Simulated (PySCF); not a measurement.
C5H5, charge +1, singlet, geometry from GFN2-xTB (a state made from the parent by changing its charge). Base run: M062X/6-31G, TDA (PySCF).

PySCF was given this input:
```python
from pyscf import gto, scf, dft, tdscf

mol = gto.Mole()
mol.atom = '''
    C    -0.53056074   -0.86451378    0.14271361
    C     0.60850734   -1.17908760   -0.35045678
    C     1.06006751    0.25673200   -0.26805302
    C     0.08157245    1.12180906    0.08957584
    C    -1.19982402    0.37426558    0.35742304
    H     1.18532728   -2.03433738   -0.63089621
    H     2.10175127    0.46700182   -0.45165574
    H     0.18296183    2.18150806    0.24696645
    H    -2.00316429    0.57811444   -0.35639458
    H    -1.58545116    0.55248159    1.36476393
'''
mol.basis = '6-31g'
mol.charge = 1
mol.verbose = 4
mol.build()

mf = dft.RKS(mol)
mf.xc = 'm062x'
mf.kernel()
td = mf.TDA()
td.nstates = 5
td.kernel()
td.analyze()
```

Each row names what was changed in the base input (with any setting that the change needs).

```
change                  first excitation (eV)  oscillator strength of the first  second (eV)  core-seconds (rough)
----------------------  ---------------------  --------------------------------  -----------  --------------------
base                                     1.66                             0.004         4.27                    80
functional = lc_wpbe                     1.98                             0.005         4.47                    70
nstates = 10                             1.66                             0.004         4.27                   100
functional = pbe0                        1.78                             0.006         4.23                    30
functional = pbe                         1.69                             0.006         3.93                    20
functional = blyp                        1.67                             0.006         3.92                    30
functional = bhandhlyp                   1.84                             0.006         4.59                    40
functional = camb3lyp                    1.82                             0.005         4.29                    60
functional = wb97x                       1.94                             0.005         4.43                    70
conv_tol = 1e-3                          1.66                             0.004         4.27                    50
```

An iterative solver can miss low states, so a row lists the states that it found.
